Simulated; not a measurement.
Values are calculated unless marked as measured or tabulated.
Numerical settings for the bohrium ion Bh3+, [Rn] 5f14 6d4. Level of theory: Dirac Kohn-Sham, LDA (Slater exchange, Perdew-Wang correlation), spin-unpolarised, spherical densities, finite nucleus; open shells fill j = l - 1/2 first; Fermi nuclear charge, rms radius 5.97 fm (estimated from 0.836 A^(1/3) + 0.57 fm) (a radial shooting solver on a logarithmic mesh with Libxc functionals). The defaults (mesh step 0.008 in ln r, mesh end at 40 bohr or more with all orbitals vanishing there, Anderson mixing 0.5 over 9 steps, residual threshold near 1e-9 with the energy settled to 1e-9 hartree or 1e-11 of itself, here a cap of 73 iterations) give E = -41770.799 hartree and 6d3/2 at -31.880 eV in 15 iterations. Run on one thread of a shared host, so times are rough (Arm Neoverse N1): 0.27 s of CPU time, 0.27 s wall, 15 iterations on 2259 mesh points. One setting is changed at a time: mesh step in ln r 0.08; mesh step in ln r 0.05; mesh step in ln r 0.005; mesh end (bohr) 5; mesh end (bohr) 400; residual threshold 1e-16; residual threshold 1e-13; mixing 1; linear mixing, mixing 0.8; linear mixing, mixing 0.05; mixing history 2; iteration cap 5. Which runs fail to converge, and which converge to a wrong energy?

Answer. Not converged within the cap: mesh step in ln r 0.08; residual threshold 1e-16; linear mixing, mixing 0.8; linear mixing, mixing 0.05; iteration cap 5. Settings that end as converged yet miss the energy by more than 1 mhartree: mesh step in ln r 0.05 (+0.00103 hartree); mesh end (bohr) 5 (+0.00811 hartree).
